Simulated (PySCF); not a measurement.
## Correlation energy of Sr⁺ (strontium, charge +1)

[Kr] 5s1, 2S determinant. Computed with PySCF 2.14 in aug-cc-pwCVTZ-X2C with one added diffuse shell each of s, p, d, f type (11s10p8d4f, 109 functions), with the spin-free X2C one-electron Hamiltonian (Gaussian nucleus). Frozen: [Ar] 3d10; 9 electrons correlated.

| level | correlation energy (mhartree) |
| --- | --- |
| CCSD | -209.82 |
| (T) | -5.71 |
| CCSD(T) | -215.53 |

Diagnostics: T1 = 0.011, D1 = 0.0469, largest double amplitude 0.013.

Cost of the coupled-cluster step: about 28 core-seconds, for 9 correlated electrons.

Iterations:

```
CC2 = 0
CCSD nocc = (np.int64(5), np.int64(4)), nmo = (95, 95)
frozen orbitals [[0, 1, 2, 3, 4, 5, 6, 7, 8, 9, 10, 11, 12, 13], [0, 1, 2, 3, 4, 5, 6, 7, 8, 9, 10, 11, 12, 13]]
max_cycle = 100
direct = 0
conv_tol = 1e-08
conv_tol_normt = 1e-06
diis_space = 8
diis_start_cycle = 0
Init t2, MP2 energy = -0.195681506280656
Init E_corr(UCCSD) = -0.195681506287026
cycle = 1  E_corr(UCCSD) = -0.206650637100677  dE = -0.0109691308  norm(t1,t2) = 0.0369544
cycle = 2  E_corr(UCCSD) = -0.209115068647866  dE = -0.00246443155  norm(t1,t2) = 0.0116446
cycle = 3  E_corr(UCCSD) = -0.20993580737342  dE = -0.000820738726  norm(t1,t2) = 0.00506371
cycle = 4  E_corr(UCCSD) = -0.209839629511803  dE = 9.61778616e-05  norm(t1,t2) = 0.000416722
cycle = 5  E_corr(UCCSD) = -0.209822765669894  dE = 1.68638419e-05  norm(t1,t2) = 9.59751e-05
cycle = 6  E_corr(UCCSD) = -0.209823839994762  dE = -1.07432487e-06  norm(t1,t2) = 1.35361e-05
cycle = 7  E_corr(UCCSD) = -0.209823896976961  dE = -5.69821997e-08  norm(t1,t2) = 1.58616e-06
cycle = 8  E_corr(UCCSD) = -0.209823878117623  dE = 1.88593383e-08  norm(t1,t2) = 2.82393e-07
cycle = 9  E_corr(UCCSD) = -0.209823877981363  dE = 1.36259753e-10  norm(t1,t2) = 3.97579e-08
UCCSD converged
E(UCCSD) = -3177.389081487474  E_corr = -0.2098238779813634
UCCSD(T) correction = -0.00570634144147752
```
